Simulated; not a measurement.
Results of a calculation; reference values are marked as such.
All-electron atom: Mg II in [Ne] 3s1. Level of theory: Dirac Kohn-Sham, PBEsol, spin-unpolarised, spherical densities, finite nucleus; Fermi nuclear charge, rms radius 3.057 fm (a radial shooting solver on a logarithmic mesh with Libxc functionals).

Normalised radial functions P(r) = r R(r) (large component), r in bohr:

r          1s1/2   2p1/2   2p3/2
0.005388  0.4092  0.0017  0.0015
0.006075  0.4574  0.0021  0.0019
0.006905  0.5145  0.0026  0.0024
0.007848  0.5779  0.0034  0.0031
0.00892   0.6481  0.0043  0.0040
0.01006   0.7205  0.0054  0.0051
0.01143   0.8051  0.0068  0.0065
0.01299   0.8976  0.0087  0.0083
0.01476   0.9983  0.0111  0.0106
0.01678   1.1070  0.0141  0.0136
0.01892   1.2160  0.0176  0.0170
0.0215    1.3394  0.0223  0.0216
0.02444   1.4691  0.0282  0.0275
0.02778   1.6038  0.0357  0.0348
0.03132   1.7327  0.0443  0.0433
0.0356    1.8707  0.0557  0.0546
0.04046   2.0059  0.0698  0.0685
0.04598   2.1341  0.0872  0.0857
0.05226   2.2507  0.1085  0.1068
0.05892   2.3446  0.1326  0.1308
0.06697   2.4226  0.1635  0.1614
0.07612   2.4718  0.2004  0.1981
0.08651   2.4863  0.2441  0.2415
0.09754   2.4636  0.2918  0.2890
0.1109    2.3972  0.3504  0.3473
0.126     2.2854  0.4171  0.4137
0.1432    2.1292  0.4917  0.4881
0.1628    1.9326  0.5735  0.5697
0.1835    1.7185  0.6554  0.6515
0.2086    1.4687  0.7463  0.7424
0.237     1.2096  0.8380  0.8341
0.2694    0.9557  0.9265  0.9227
0.3038    0.7345  1.0025  0.9990
0.3452    0.5271  1.0712  1.0680
0.3924    0.3565  1.1216  1.1190
0.446     0.2256  1.1491  1.1471
0.5069    0.1324  1.1500  1.1487
0.5715    0.0744  1.1249  1.1242
0.6495    0.0367  1.0705  1.0707
0.7382    0.0163  0.9900  0.9909
0.839     0.0064  0.8878  0.8893
0.946     0.0024  0.7777  0.7795
1.075     0.0007  0.6518  0.6539
1.222     0.0002  0.5249  0.5271
1.389     0.0000  0.4046  0.4067
1.579     0.0000  0.2970  0.2990
1.78      0.0000  0.2118  0.2134
2.023     0.0000  0.1395  0.1407
2.299     0.0000  0.0861  0.0870
2.613     0.0000  0.0493  0.0500
2.946     0.0000  0.0271  0.0275
3.348     0.0000  0.0130  0.0132
3.806     0.0000  0.0055  0.0056
4.325     0.0000  0.0021  0.0021
4.916     0.0000  0.0007  0.0007
5.543     0.0000  0.0002  0.0002
6.3       0.0000  0.0000  0.0000
7.16      0.0000  0.0000  0.0000
8.138     0.0000  0.0000  0.0000
9.175     0.0000  0.0000  0.0000
10.43     0.0000  0.0000  0.0000
11.85     0.0000  0.0000  0.0000

1s1/2: eigenvalue -1265.8 eV, 0 radial nodes, <r> = 0.131 bohr, 90 % of the charge inside 0.234 bohr. 2p1/2: eigenvalue -55.790 eV, 0 radial nodes, <r> = 0.686 bohr, 90 % of the charge inside 1.17 bohr. 2p3/2: eigenvalue -55.501 eV, 0 radial nodes, <r> = 0.689 bohr, 90 % of the charge inside 1.18 bohr.

Timing: the calculation behind this needed 0.06 s of wall time on one thread (processor not recorded).
